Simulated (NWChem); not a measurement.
|  | SMILES | formula | geometry optimised at |
|---|---|---|---|
| A | [W]([CH3])(=[NH])([F])=[O] | CH4FNOW | PBE0/def2-SVP |
| B | [Cl][Ti]([F])([Cl])[Cl] | TiCl3F | PBE0/def2-SVP |
| C | [ZrH2]([CH3])[CH3] | C2H8Zr | PBE0/def2-SVP |
| D | [O]=[Mo]([OH])([F])=[S] | MoHSO2F | PBE0/def2-SVP |

Task: Rank by dipole moment, lowest first, as NWChem gives it at M06/def2-SVP; def2 core potentials past Kr. Flexible species stand in one conformer each, which need not be the lowest.

Result: B (0.33 D), C (1.20 D), A (2.18 D), D (2.63 D)
